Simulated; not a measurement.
Reaction (ligand exchange at the Al–S bond): `[CH3][Al]([SH])[Cl]` + `O[SiH3]` → `[CH3][Al]([Cl])[O][SiH3]` + H₂S

Calculated with an electronic-structure code (gas phase, PBE0-D4/def2-TZVP geometries, no zero-point term in ΔE). CBS: MP2 limit from def2 TZ/QZ plus the TZ coupled-cluster correction, frozen cores. This one scheme is used for every species. DFT in def2-TZVPP. Each species was taken in one conformer, which may not be the lowest.

| level | ΔE (kJ/mol) |
| --- | --- |
| revPBE-D4 | -34.6 |
| PBE | -33.8 |
| BHLYP | -54.3 |
| MP2/def2-QZVPP | -46.3 |

(1) What does CCSD(T)/CBS give? (Best estimate.)

Largest T1 diagnostic among the species: 0.011.

## Answers

(1) The calculation gave: -46.8 kJ/mol. The listed levels differ from it by 12.2, 13.0, -7.5, 0.5 kJ/mol.

From BLYP to BHLYP (50 % exact exchange), in def2-TZVPP and without D4, ΔE moves by −5.9 kJ/mol. Leaving LDA and LC-ωPBE aside and taking each functional with its dispersion term where it has one, the values, not all of them listed here, spread over 20.8 kJ/mol, from CAM-B3LYP-D4 to revPBE-D4. In def2-TZVPP, CCSD(T) changes the Hartree–Fock value by +9.1 kJ/mol (the triples alone add +2.8 kJ/mol) and MP2 changes it by +11.8 kJ/mol.

CCSD(T)/CBS has its own doubt, a few kJ/mol and more with outer-core shells, so smaller differences from it don't rank the levels.

Wall times of runs on species here (3 to 11 atoms): revPBE-D4/def2-TZVPP single point (4 runs), 0.15 to 2.7 s each; CAM-B3LYP-D4/def2-TZVPP single point (4 runs), 0.25 to 5.5 s each; MP2/def2-QZVPP single point (3 runs), 4.3 to 23 s each; PBE0-D4/def2-TZVP vibrational analysis (4 runs), 2.9 s to 3.7 min each. They ran on 2 to 4 threads (processor not recorded). The program was a development build.
